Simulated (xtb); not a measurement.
Cl2CrO2 (SMILES [O]=[Cr](=[O])([Cl])[Cl]), singlet, from a rough starting geometry (GFN-xTB shapes and energies of metal compounds can be far from the true ones).

Input for xtb:
```
$ xtb mol.xyz --gfn 2 --opt vtight --json

# file mol.xyz
5

Cr     0.12652442    -0.03650400     0.01981273
O      1.20196324    -0.55278062    -0.98989243
O      0.53404892     0.27377359     1.50132325
Cl    -0.59360682     1.68944390    -0.71545940
Cl    -1.39102827    -1.35076792     0.04872388
```

**Question.** Estimate the HOMO-LUMO gap that GFN2-xTB run with xtb 6.7.1 returns for this input.

**Answer.** 2.65 eV

**Question.** Give the total energy at the end of the optimisation at the level GFN2-xTB.

**Answer.** -19.3410 Eh

**Question.** Estimate the dipole moment that GFN2-xTB returns for this input.

**Answer.** 3.04 D
